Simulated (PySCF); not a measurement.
Consider `Cc1cccnc1` (C6H7N). Atom numbers as in the mapped SMILES `[CH3:1][c:2]1[cH:3][cH:4][cH:5][n:6][cH:7]1`. These are map numbers, not IUPAC locants.

Energies: ωB97X-D3(BJ)/ma-def2-TZVP (PySCF, density fitting, integration grid level 2) on PBE0-D3(BJ)/ma-def2-SVP structures. The prefix ma- adds one diffuse s and one diffuse p function on all atoms but H. ωB97X-D3(BJ) is ωB97X-V with D3(BJ) in place of VV10. Thermal corrections: GFN2-xTB frequencies, unscaled, ideal gas at 298.15 K and 1 bar, quasi-RRHO entropy. These were taken at the GFN2-xTB minima.

(1) Rank these of its positions by gas-phase deprotonation enthalpy, most acidic first.
A. C4 (aromatic carbon)
B. C7 (aromatic carbon)
C. C1 (benzylic-type carbon)
D. C3 (aromatic carbon)

Not ranked, since the method can't order them against a listed neighbour: C5 (1696 kJ/mol).

(2) For C4 (aromatic carbon), what are ΔE (electronic) and ΔG(298 K) of the loss of the proton?

(3) Of those listed, which site of deprotonation is favoured in chloroform (IEF-PCM), and by how much?

Results:

(1) C (1600 kJ/mol), D (1650 kJ/mol), A (1661 kJ/mol), B (1690 kJ/mol).

(2) ΔE = 1694 and ΔG = 1628 kJ/mol, beside ΔH = 1661 kJ/mol. The product is `Cc1c[c-]cnc1`.

(3) C1 (benzylic-type carbon), by 30 kJ/mol over C3 (aromatic carbon); the gas phase favours the same one.

Note: the order of C7 and C5 is undecided: the gaps lie inside the method's error (some 10 kJ/mol, one structure a species).

The PySCF run behind this (14 atoms in its input) took 13 min of wall time on one thread of Intel Xeon Platinum 8175M, with a peak memory of 1.4 GiB. The host was shared with other jobs, which can slow a run.
